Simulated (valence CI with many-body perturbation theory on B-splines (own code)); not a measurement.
Values are calculated unless marked as measured or tabulated.
## Rf83+: magnetic and hyperfine properties of the levels

Method: valence CI with perturbative core correlation (CI+MBPT): three valence electrons over a frozen Dirac-Fock core [Ar], a basis of 9 s, 9 p, 10 d, 8 f, 5 g, 3 h, 1 i functions for each j, with the one-electron correlation potential Σ1, the two-electron term Σ2, the three-electron term Σ3, Breit, model QED; selected CI, second order for the rest (own B-spline code, finite nucleus).

The last digits are not significant, and no measured levels were compared; by estimate large intervals hold to a few tenths of a per cent, small ones and those within an open d or f shell to about a per cent. The list stops below the first excitations out of the core. Only levels of the ground parity were solved; by the run's estimate the other parity begins above the list, which can be wrong where configurations are misplaced.

A/g_I is the dipole constant over the nuclear g factor μ/I (μ in nuclear magnetons, uniformly magnetised nucleus), B/Q the quadrupole constant per barn. Both hold the static response of the core; the bare values leave it out. Large factors of s and p1/2 electrons are usually good to 5 to 10 %; those of open d and f shells near neutrality can be off by tens of per cent, and small factors of p3/2, d and f electrons come from cancelling terms and can be off by a factor of two or in sign, in half-filled shells by more. B is blank for J = 1/2, where it vanishes, and for nearly pure S terms. Energies count from the lowest level.

Levels are named by their leading jj configuration (3d3/2^4 stands for four electrons in 3d with j = 3/2), which in mixed levels can hold well under half, so a name can repeat and another be missing.

```json
{"Level": "(3d3/2^3) J=3/2", "E (eV)": "0.00", "g": "0.752", "A/g_I (MHz)": "376000", "A/g_I bare": "375000", "B/Q (MHz/b)": "-278000", "B/Q bare": "-279000"}
{"Level": "(3d3/2^2 3d5/2) J=5/2", "E (eV)": "349.70", "g": "1.047", "A/g_I (MHz)": "207000", "A/g_I bare": "209000", "B/Q (MHz/b)": "-155000", "B/Q bare": "-155000"}
{"Level": "(3d3/2^2 3d5/2) J=3/2", "E (eV)": "358.85", "g": "1.128", "A/g_I (MHz)": "165000", "A/g_I bare": "167000", "B/Q (MHz/b)": "-29200", "B/Q bare": "-29100"}
{"Level": "(3d3/2^2 3d5/2) J=9/2", "E (eV)": "361.48", "g": "1.002", "A/g_I (MHz)": "239000", "A/g_I bare": "241000", "B/Q (MHz/b)": "283000", "B/Q bare": "282000"}
{"Level": "(3d3/2^2 3d5/2) J=7/2", "E (eV)": "364.24", "g": "1.010", "A/g_I (MHz)": "232000", "A/g_I bare": "234000", "B/Q (MHz/b)": "124000", "B/Q bare": "124000"}
{"Level": "(3d3/2^2 3d5/2) J=1/2", "E (eV)": "367.01", "g": "1.737", "A/g_I (MHz)": "-191000", "A/g_I bare": "-183000", "B/Q (MHz/b)": "", "B/Q bare": ""}
```

Run time: the calculation behind this took 24 s of wall time on one thread of Arm Neoverse V2. The host was shared with other jobs, which can slow a run.
